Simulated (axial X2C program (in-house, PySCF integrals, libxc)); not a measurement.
## Levels of AlAt⁻ by electron attachment to AlAt (EOM-EA-CCSD)

Calculated with an in-house all-electron X2C program for linear molecules (integrals from PySCF): two-component X2C with atomic mean-field Coulomb and Gaunt terms, Gaussian nuclei, basis At dyall-acv3z, Al dyall-av3z with contracted cores.

R = 2.913 Å (1.090 times 2.672 Å, the PBE0 minimum at charge 0 for the lowest determinant).

Levels of AlAt⁻ obtained by attaching an electron to AlAt:

| Ω | binding energy (eV) | above lowest (cm⁻¹) | attached spinor | one-particle weight |
| --- | --- | --- | --- | --- |
| 1/2 | 0.592 | 0 | 83% Al pπ, 8% At dπ | 0.94 |
| 3/2 | 0.521 | 573 | 80% Al pπ, 8% At dπ | 0.94 |
| 1/2 | -0.250 | 6790 | 71% Al pσ, 12% Al sσ | 0.97 |
| 1/2 | -0.557 | 9265 | 79% Al sσ, 6% Al pσ | 0.98 |
| 3/2 | -0.748 | 10813 | 97% Al pπ | 0.99 |
| 1/2 | -0.752 | 10846 | 97% Al pπ | 0.99 |
| 1/2 | -1.209 | 14527 | 66% Al pσ, 9% At sσ, 8% At pσ | 0.97 |

Problem. Take the first Ω = 1/2 and Ω = 3/2 rows of π character: how far apart are they, and which lies lower?

Solution. E(3/2) − E(1/2) = 573 − 0 = 573 cm⁻¹ at EOM-EA-CCSD: regular, Ω = 1/2 lower. Splittings at this level can be off by ten to twenty per cent.

Negative binding energies belong to unbound states, resonances or levels that the basis set holds; within some tenths of an eV of zero the sign is not settled.

This point took 11 s on 1 thread of Intel(R) Xeon(R) 6975P-C (Granite Rapids), on a shared host.

Reference electrons by ω block (each with its −ω partner): 1/2: 29, 3/2: 14, 5/2: 5, 7/2: 1. 10 electrons of AlAt correlated (inner shells frozen), 92 natural virtual spinors (a truncated set); levels can be off by some tenths of an eV. Roots sought by Ω: (1/2: 5, 3/2: 4, 5/2: 2, 7/2: 1); the list ends where they run out and leaves out roots under 60 % one-particle weight. The solver can skip a root, and states that need a further excitation, which the method places far too high, are missing though they may lie low or lowest. T1 of the reference 0.017 (Lee–Taylor). Number of frozen shells: At 5 s, 4 p, 3 d, 1 f; Al 2 s, 1 p.
